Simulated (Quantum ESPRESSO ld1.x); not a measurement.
Values are calculated unless marked as measured or tabulated.
All-electron atom: Po XXIX in [Kr] 4d10 4f10.

Code: ld1.x of Quantum ESPRESSO 7.5. Model: Dirac Kohn-Sham, BLYP, spin-unpolarised, spherical densities, point nucleus; open shells are shared between the two j in proportion to 2j + 1.

Energy parts (hartree):
part                     energy
total                 -21882.93
kinetic                25773.65
electron-nucleus      -53794.73
Hartree                 6512.72
exchange-correlation    -374.58

Orbitals (lengths in bohr, moments of r in powers of bohr; <r^-3> diverges for s and p1/2; r(90%) holds 90 % of the orbital's charge):
[
 {"orbital": "1s1/2", "occ.": "2", "eigenvalue (hartree)": "-3454.46", "<r^2>": "0.0003352", "<1/r>": "105.4", "<r^-3>": "-", "r(90%)": "0.0285"},
 {"orbital": "2s1/2", "occ.": "2", "eigenvalue (hartree)": "-649.003", "<r^2>": "0.005012", "<1/r>": "26.17", "<r^-3>": "-", "r(90%)": "0.102"},
 {"orbital": "2p1/2", "occ.": "2", "eigenvalue (hartree)": "-625.059", "<r^2>": "0.003514", "<1/r>": "26.09", "<r^-3>": "-", "r(90%)": "0.0887"},
 {"orbital": "2p3/2", "occ.": "4", "eigenvalue (hartree)": "-534.691", "<r^2>": "0.004691", "<1/r>": "20.53", "<r^-3>": "25490", "r(90%)": "0.101"},
 {"orbital": "3s1/2", "occ.": "2", "eigenvalue (hartree)": "-181.179", "<r^2>": "0.03234", "<1/r>": "9.600", "<r^-3>": "-", "r(90%)": "0.247"},
 {"orbital": "3p1/2", "occ.": "2", "eigenvalue (hartree)": "-170.389", "<r^2>": "0.02931", "<1/r>": "9.504", "<r^-3>": "-", "r(90%)": "0.239"},
 {"orbital": "3p3/2", "occ.": "4", "eigenvalue (hartree)": "-150.002", "<r^2>": "0.03553", "<1/r>": "8.047", "<r^-3>": "6110", "r(90%)": "0.262"},
 {"orbital": "3d3/2", "occ.": "4", "eigenvalue (hartree)": "-132.457", "<r^2>": "0.02697", "<1/r>": "7.945", "<r^-3>": "1076", "r(90%)": "0.236"},
 {"orbital": "3d5/2", "occ.": "6", "eigenvalue (hartree)": "-128.147", "<r^2>": "0.02865", "<1/r>": "7.627", "<r^-3>": "868.7", "r(90%)": "0.242"},
 {"orbital": "4s1/2", "occ.": "2", "eigenvalue (hartree)": "-64.6445", "<r^2>": "0.1480", "<1/r>": "4.182", "<r^-3>": "-", "r(90%)": "0.517"},
 {"orbital": "4p1/2", "occ.": "2", "eigenvalue (hartree)": "-59.9074", "<r^2>": "0.1483", "<1/r>": "4.081", "<r^-3>": "-", "r(90%)": "0.522"},
 {"orbital": "4p3/2", "occ.": "4", "eigenvalue (hartree)": "-54.5294", "<r^2>": "0.1744", "<1/r>": "3.588", "<r^-3>": "1635", "r(90%)": "0.565"},
 {"orbital": "4d3/2", "occ.": "4", "eigenvalue (hartree)": "-46.8487", "<r^2>": "0.1737", "<1/r>": "3.425", "<r^-3>": "270.1", "r(90%)": "0.573"},
 {"orbital": "4d5/2", "occ.": "6", "eigenvalue (hartree)": "-45.8027", "<r^2>": "0.1817", "<1/r>": "3.318", "<r^-3>": "214.3", "r(90%)": "0.586"},
 {"orbital": "4f5/2", "occ.": "4.28571", "eigenvalue (hartree)": "-35.8951", "<r^2>": "0.1696", "<1/r>": "3.076", "<r^-3>": "52.25", "r(90%)": "0.586"},
 {"orbital": "4f7/2", "occ.": "5.71429", "eigenvalue (hartree)": "-35.6245", "<r^2>": "0.1731", "<1/r>": "3.038", "<r^-3>": "49.66", "r(90%)": "0.592"}
]

The highest occupied level is 4f7/2 at -969.39 eV. Summed over all electrons, <r^2> = 5.373 bohr^2, which gives a Langevin (diamagnetic) susceptibility term of -4.26 x 10^-6 cm^3/mol.

Timing: the calculation behind this took 1.4 s of wall time on one thread (processor not recorded).
